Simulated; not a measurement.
# One elementary step

Start structure (SnNH₅O, closed shell), relaxed at PBE0-D4/def2-TZVP:

Sn1  (-0.046, 0.435, 0.575)
O2  (1.764, -0.351, 0.644)
N3  (-1.206, -0.441, -0.826)
H4  (-0.967, -0.206, -1.780)
H5  (0.077, 2.083, 0.151)
H6  (-0.668, 0.068, 2.109)
H7  (2.305, -0.139, -0.119)
H8  (-1.259, -1.449, -0.754)
(Å)

The step: SnNH₅O ([NH2][SnH2][OH]) → SnNH₃ ([NH][SnH2]) + H₂O (still joined by a long Sn–O bond); bonds formed: O2–H4; bonds broken: N3–H4; bonds weakened to dative contacts: Sn1–O2. Program: an electronic-structure code. Basis: def2-TZVPP and def2-QZVPP. Cores are frozen in the correlated methods. Filled d shells of the heavier atoms are correlated. Core potentials replace the inner electrons of the atoms past krypton. The def2 sets are not built for correlating such inner shells, so the correlated values are less sure here. Extrapolation: Hartree–Fock as exp(−7.88 √X), correlation as X^−2.97. Energies below are by CCSD(T) at an estimated basis limit (MP2 extrapolated from triple and quadruple zeta, plus CCSD(T) − MP2 in triple zeta).

**Question.** What are the electronic barrier and the energy of the step, from the start structure to the end structure? (An estimate is asked for; the value comes from the calculation.)

**Answer.** Computed: Barrier 213.5 kJ/mol; step energy 206.6 kJ/mol (uphill); reverse barrier, their difference, 6.9 kJ/mol. Barrier and step energy count from the start structure, the reverse barrier from the end structure.

The saddle point: One imaginary mode of 344i cm⁻¹.
| pair | start (Å) | saddle (Å) | end (Å) |
| --- | --- | --- | --- |
| O2–H4 | 3.65 | 1.07 | 0.99 |
| Sn1–O2 | 1.97 | 2.26 | 2.40 |
| N3–H4 | 1.01 | 1.63 | 2.04 |

Zero-point energy (harmonic, PBE0-D4): ZPE is 136.5 kJ/mol at the start and 128.4 kJ/mol at the saddle, so the barrier goes from 213.5 to 205.5 kJ/mol.

First-order rate constant out of the start structure at 498 K by transition-state theory, with harmonic vibrational free energies alone and no tunnelling: ΔA‡ = 213.0 kJ/mol, so k = (kB T/h) exp(−ΔA‡/kB T) ≈ 10^-9 s⁻¹ (an order of magnitude at best: rotation, the number of equivalent paths and anharmonicity are left out).

T1 diagnostic: at most 0.021.

Labels in which every atom is bracketed show which atoms are joined, not bond orders.

For scale, one of the runs: CCSD(T)/def2-TZVPP, 182 basis functions, launched by `dft run in.yaml --threads 4 --pin off --events-out ev --progress --plain --max-ram 9574MiB`. Hardware: 4 CPU threads of an Arm Neoverse V2, shared host. Wall time 45 s; peak host memory 2.1 GiB.
